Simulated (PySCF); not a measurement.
CHNOZn

CHNOZn is a small molecule, neutral, singlet. The structure, one conformer, was relaxed in the gas phase by PBE0-D3(BJ)/def2-SVP. Frequencies by PBE0-D3(BJ)/def2-SVP show no clear imaginary mode.

SMILES: N#[C][Zn][OH]

```csv
atom,x (Å),y (Å),z (Å)
O1,1.268,1.191,-0.895
Zn2,0.159,0.049,-0.147
C3,-0.980,-1.273,0.579
N4,-1.690,-2.067,1.042
H5,1.243,2.100,-0.580
```

Shieldings: GIAO PBE0/pcSseg-1. Shifts are against computed references at the same level: C TMS (σ 184.4 ppm), H TMS (σ 31.27 ppm). Core levels by delta-SCF with SCAN, pcX-2 on the ionised atom and pcseg-1 elsewhere, spin-free X2C; from the vacuum level, for chosen atoms.

Question: Give the NMR and core-level values of the distinct atoms.

Answer: 
| atoms | bonded to | σ (ppm) | δ (ppm) | core level (eV) |
| --- | --- | --- | --- | --- |
| O1 | 1 Zn + 1 H | 341.9 | - | 1s 538.30 |
| Zn2 | 1 C + 1 O | 1691.6 | - | - |
| C3 | 1 N + 1 Zn | 61.2 | 123.2 | 1s 291.88 |
| N4 | 1 C | -106.9 | - | - |
| H5 | 1 O | 30.51 | 0.75 | - |

Values are those of this one static structure; atoms that internal rotation interchanges would show their mean in an NMR spectrum.

The core-hole state of C3 is spin-contaminated (⟨S²⟩ 0.83 against 0.75 for a pure doublet), so that value and differences from it are less sure.

The 2 runs behind this took 13 s in all, one thread each of Arm Neoverse V1 on a shared host, launched as `OMP_NUM_THREADS=1 python cluster_run.py task.json out`.
